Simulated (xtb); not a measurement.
The aim was a calculation of Cl$_{3}$Hf, charge +1, singlet, at a GFN2-xTB geometry (such geometries of metal compounds can be far from the true shape) (the multiplicity is a formal guess), atoms displaced at random by about 0.06 Å a coordinate with GFN2-xTB run with xtb 6.7.1.

Input for xtb:
```
$ xtb mol.xyz --gfn 2 --chrg 1 --uhf 0 --hess --json

# file mol.xyz
4

Hf     0.06037092     0.25805627     0.26888787
Cl     1.75778970    -0.75192424    -0.69769086
Cl    -0.99376729    -1.25363712     1.49943040
Cl    -1.23248984     0.69178611    -1.44924332
```

What the program printed (banner, timings and long lists left out):

```
   ID    Z sym.   atoms
    1   72 Hf     1
    2   17 Cl     2-4

           -------------------------------------------------
          |                Calculation Setup                |
           -------------------------------------------------

           -------------------------------------------------
          |                 G F N 2 - x T B                 |
           -------------------------------------------------

          ...................................................
          :                      SETUP                      :
          :.................................................:
          :  # basis functions                  40          :
          :  # atomic orbitals                  36          :
          :  # shells                           12          :
          :  # electrons                        24          :
          :  max. iterations                   250          :
          :  Hamiltonian                  GFN2-xTB          :
          :  restarted?                      false          :
          :  GBSA solvation                  false          :
          :  PC potential                    false          :
          :  electronic temp.          300.0000000     K    :
          :  accuracy                    1.0000000          :
          :  -> integral cutoff          0.2500000E+02      :
          :  -> integral neglect         0.1000000E-07      :
          :  -> SCF convergence          0.1000000E-05 Eh   :
          :  -> wf. convergence          0.1000000E-03 e    :
          :  Broyden damping             0.4000000          :
          :  net charge                          1          :
          :  unpaired electrons                  0          :
          ...................................................

 iter      E             dE          RMSdq      gap      omega  full diag
   1      1.7090827  0.170908E+01  0.525E+01    1.03       0.0  T
   2    -11.2938125 -0.130029E+02  0.328E+01   15.00       1.0  T
   3    -12.6777005 -0.138389E+01  0.243E+01   11.44       1.0  T
   4    -13.6642829 -0.986582E+00  0.208E+01    6.68       1.0  T
   5    -13.3646515  0.299631E+00  0.195E+01    8.21       1.0  T
   6    -14.8191296 -0.145448E+01  0.291E+00    2.11       1.0  T
   7    -14.8153139  0.381570E-02  0.274E+00    2.03       1.0  T
   8    -14.8126488  0.266503E-02  0.391E+00    2.54       1.0  T
   9    -14.7805213  0.321275E-01  0.470E+00    2.89       1.0  T
[...]
         :: total energy             -14.798733417790 Eh    ::
[...]
       1     49.76    -1.43916 ( 49.51%)    -1.05768 ( 50.49%)    -1.24657
       2     59.47    -1.33410 ( 66.69%)    -1.00489 ( 33.31%)    -1.22443
       3     78.73    -1.16941 ( 86.01%)    -0.92185 ( 13.99%)    -1.13478
   ------------------------------------------------------------------------

   temp. (K)  partition function   enthalpy   heat capacity  entropy
                                   cal/mol     cal/K/mol   cal/K/mol   J/K/mol
 298.15  VIB   108.                 2188.704      9.628     15.511
         ROT  0.427E+06              888.752      2.981     28.745
         INT  0.460E+08             3077.456     12.609     44.256
         TR   0.465E+28             1481.254      4.968     42.819
         TOT                        4558.7100    17.5775    87.0743   364.3191

       T/K    H(0)-H(T)+PV         H(T)/Eh          T*S/Eh         G(T)/Eh
   ------------------------------------------------------------------------
    298.15    0.726477E-02    0.101396E-01    0.413718E-01   -0.312322E-01
   ------------------------------------------------------------------------

         :::::::::::::::::::::::::::::::::::::::::::::::::::::
         ::                  THERMODYNAMIC                  ::
         :::::::::::::::::::::::::::::::::::::::::::::::::::::
         :: total free energy         -14.829965600709 Eh   ::
         ::.................................................::
         :: total energy              -14.798733418727 Eh   ::
         :: zero point energy           0.002874881410 Eh   ::
         :: G(RRHO) w/o ZPVE           -0.034107063392 Eh   ::
         :: G(RRHO) contrib.           -0.031232181982 Eh   ::
         :::::::::::::::::::::::::::::::::::::::::::::::::::::

           -------------------------------------------------
          | TOTAL ENERGY              -14.798733418727 Eh   |
          | TOTAL ENTHALPY            -14.788593770576 Eh   |
          | TOTAL FREE ENERGY         -14.829965600709 Eh   |
          | GRADIENT NORM               0.015307875041 Eh/α |
          | HOMO-LUMO GAP               2.687108448821 eV   |
           -------------------------------------------------
########################################################################
[WARNING] Runtime exception occurred
-1- hessian_numhess: Hessian on incompletely optimized geometry!
########################################################################

normal termination of xtb
```

Question: Find the mistake and give the fix.

Answer: --hess was run on a geometry that wasn't optimised. The run ends without an error, but with the wrong result: -14.79873 Eh against -14.79961 Eh for the correct input (0.548 kcal/mol). Signs: gap 2.69 eV in place of 2.70 eV; gradient norm 0.015 Eh/bohr in place of 0.001 Eh/bohr. Mend: use --ohess.
```diff
-$ xtb mol.xyz --gfn 2 --chrg 1 --uhf 0 --hess --json
+$ xtb mol.xyz --gfn 2 --chrg 1 --uhf 0 --ohess --json
```
